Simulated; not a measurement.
Values are calculated unless marked as measured or tabulated.
All-electron atom: Pr IV in [Kr] 4d10 4f2 5s2 5p5.5 6p0.5 (fractional occupations, a model configuration). Level of theory: Dirac Kohn-Sham, LDA (Slater exchange, Perdew-Zunger correlation), spin-unpolarised, spherical densities, finite nucleus; open shells fill j = l - 1/2 first; Fermi nuclear charge, rms radius 4.8919 fm (a radial shooting solver on a logarithmic mesh with Libxc functionals).

Unscreened Slater integrals over Kohn-Sham orbitals (hartree). Large and small components are both included. Empty in this configuration: 4f7/2.

integral,value
"F0(6p1/2,6p1/2)",0.24063
"F0(6p1/2,4f5/2)",0.31420
"G2(6p1/2,4f5/2)",0.015527
"F0(6p1/2,5p3/2)",0.29675
"G2(6p1/2,5p3/2)",0.023924
"F0(6p1/2,5p1/2)",0.29859
"G0(6p1/2,5p1/2)",0.017172
"F0(6p1/2,4f7/2)",0.31398
"G4(6p1/2,4f7/2)",0.014467
"F0(4f5/2,4f5/2)",0.93240
"F2(4f5/2,4f5/2)",0.43787
"F4(4f5/2,4f5/2)",0.27356
"F0(4f5/2,5p3/2)",0.62971
"F2(4f5/2,5p3/2)",0.23173
"G2(4f5/2,5p3/2)",0.12788
"G4(4f5/2,5p3/2)",0.098365
"F0(4f5/2,5p1/2)",0.65208
"G2(4f5/2,5p1/2)",0.14290
"F0(4f5/2,4f7/2)",0.92838
"F2(4f5/2,4f7/2)",0.43589
"F4(4f5/2,4f7/2)",0.27230
"G2(4f5/2,4f7/2)",0.43521
"G4(4f5/2,4f7/2)",0.27190
"G6(4f5/2,4f7/2)",0.19527
"F0(5p3/2,5p3/2)",0.53355
"F2(5p3/2,5p3/2)",0.28898
"F0(5p3/2,5p1/2)",0.54507
"G2(5p3/2,5p1/2)",0.29307
"F0(5p3/2,4f7/2)",0.62854
"F2(5p3/2,4f7/2)",0.23273
"G2(5p3/2,4f7/2)",0.12963
"G4(5p3/2,4f7/2)",0.099510
"F0(5p1/2,5p1/2)",0.55766
"F0(5p1/2,4f7/2)",0.65078
"G4(5p1/2,4f7/2)",0.10993
"F0(4f7/2,4f7/2)",0.92440
"F2(4f7/2,4f7/2)",0.43395
"F4(4f7/2,4f7/2)",0.27107
"F6(4f7/2,4f7/2)",0.19466

The calculation behind this took 0.16 s on one thread (processor not recorded).
